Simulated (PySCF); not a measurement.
**Electron correlation in Po (polonium, neutral)**

[Xe] 4f14 5d10 6s2 6p4, high-spin 3P determinant. Calculation: PySCF 2.14, in def2-TZVPPD with the def2 core potential (60 electrons) (7s6p4d2f, 59 functions); scalar relativity through the core potential. Frozen: 5s2 5p6 5d10; 6 electrons correlated.

MP2 pair energies summed by pair of shells (mhartree):

```csv
pair,energy,share (%)
6p-6p,-34.62,46.5
6s-6p,-33.32,44.8
6s-6s,-6.48,8.7
```

Total MP2 correlation energy: -74.41 mhartree.

Same-spin part -17.37 and opposite-spin part -57.04 mhartree; SCS-MP2 scales them by 1/3 and 6/5 to -74.24 mhartree.

Spin-orbit coupling is strong in this species, so the high-spin LS determinant is a model state.
